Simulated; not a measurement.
A set of 12 reactions (group exchange), with CCSD(T)/CBS values in kJ/mol:

```tsv
reaction	ΔE
`Cl[SiH2]I` + `C#CN(C)CN` → `NC[SiH](Cl)I` + `C#CNC`	-30.0
`C=C=C[SiH](C)F` + H–F → `C[SiH2]F` + `C=C=CF`	128.0
`O[B]([GeH3])CCl` + `[SiH3]S` → `S[SiH2]CCl` + `O[BH][GeH3]`	9.8
`CC(C)[NH][AlH2]` + `O[SiH2]O` → `O[SiH](O)[AlH2]` + `CC(C)N`	126.1
`O[SiH2][SiH2][GeH3]` + `CC=S` → `CC(=S)[SiH2]O` + `[SiH3][GeH3]`	-11.1
`O/C=C(\Cl)[SiH2]O` + `F[CH2][SnH3]` → `O[SiH2][CH2][SnH3]` + `O/C=C(/F)Cl`	-4.0
`O[Si@H](Cl)[Si@@H](O)F` + `C=C` → `C=C[Si@H](O)[Si@@H](O)Cl` + H–F	140.9
`[SiH3]NPS` + `O[SiH3]` → `O[SiH2]PS` + `N[SiH3]`	-16.5
`NC[Se][SiH3]` + `BC=C` → `B/C=C/[Se][SiH3]` + CH₃NH₂	-7.8
`N[SiH2][Si](N)(Cl)Cl` + `[OH][AlH][Cl]` → `N[SiH2][Al]([OH])[Cl]` + `N[SiH](Cl)Cl`	0.7
`NB[SiH2][SeH]` + `C=C` → `C=C[SiH2]BN` + H₂Se	68.8
`BOCC` + `COC(=N)Cl` → `BOC(=N)Cl` + `CCOC`	28.4
```

Gas-phase electronic energies from the program, PBE0-D4/def2-TZVP geometries. CCSD(T)/CBS adds triple-zeta CCSD(T) − MP2 to the extrapolated MP2 energy (def2 sets, frozen cores). This one scheme is used for every species. Double bonds are as drawn, so ΔE can hold a change between cis and trans. Functionals use def2-TZVPP. B3LYP here is the variant with VWN-RPA as its local correlation; programs differ in this. def2 core potentials past Kr. For Ge, I, Se, Sn outer-core shells are correlated without core-valence functions, which leaves a few kJ/mol of doubt a bond. Scalar relativity is left out up to krypton. Each species was taken in one conformer, which may not be the lowest.

Give the mean, mean absolute and largest difference (level minus CCSD(T)/CBS, kJ/mol) for: r2SCAN-D4, PBE0-D4, B3LYP-D4, ωB97X-V, ωB97M-V, B2PLYP, r2SCAN, SCS-MP2/def2-TZVPP, CCSD/def2-TZVPP, CCSD(T)/def2-TZVPP, HF/def2-QZVPP, MP2/def2-QZVPP, SCS-MP2/def2-QZVPP, MP2/CBS(def2). (Best estimate.)

Computed: 
```
             level  mean  mean absolute  largest
         r2SCAN-D4  -1.4            3.7    -10.8
           PBE0-D4  -3.0            4.6    -14.8
          B3LYP-D4  -0.3            3.6    -14.7
           ωB97X-V  -0.7            3.2    -16.5
           ωB97M-V  -0.2            3.3    -10.5
            B2PLYP   0.1            4.3    -14.7
            r2SCAN  -1.6            4.3    -13.3
SCS-MP2/def2-TZVPP   1.4            3.5     11.3
   CCSD/def2-TZVPP   0.0            2.8     -8.4
CCSD(T)/def2-TZVPP  -0.3            2.1     -6.3
     HF/def2-QZVPP   2.6            9.2     28.2
    MP2/def2-QZVPP   1.7            4.0     13.0
SCS-MP2/def2-QZVPP   1.6            3.0     10.3
     MP2/CBS(def2)   1.8            4.4     15.7
```

The largest T1 diagnostic in the set is 0.016, for `CC=S` (customary mark 0.02).

CCSD(T)/CBS is a level of theory with its own doubt, and the functionals carry their triple-zeta basis error, so these figures describe this set and don't rank the functionals.

Wall-clock times of runs on species here (2 to 15 atoms): PBE0-D4/def2-TZVPP single point (46 runs), 0.15 to 6.5 s each on 2 to 4 threads, plus one NVIDIA H100 GPU for 2 of the runs; B3LYP-D4/def2-TZVPP single point (46 runs), 0.25 to 9 s each on 2 to 4 threads, plus one NVIDIA H100 GPU for 2 of the runs; wB97X-V/def2-TZVPP single point (46 runs), 0.4 to 16 s each on 2 to 4 threads, plus one NVIDIA H100 GPU for 2 of the runs; wB97M-V/def2-TZVPP single point (46 runs), 0.55 to 22 s each on 2 to 4 threads, plus one NVIDIA H100 GPU for 2 of the runs; PBE0-D4/def2-TZVP relaxation (46 runs), 0.76 s to 2.1 min each on 2 to 4 threads, plus one NVIDIA H100 GPU for 2 of the runs; PBE0-D4/def2-TZVP vibrational analysis (34 runs), 1.2 s to 5.2 min each on 2 to 4 threads. They ran on various AMD EPYC, Arm Neoverse and Intel Xeon processors (where recorded). Some hosts and some GPUs were shared, so the times are rough. The program was a development build.
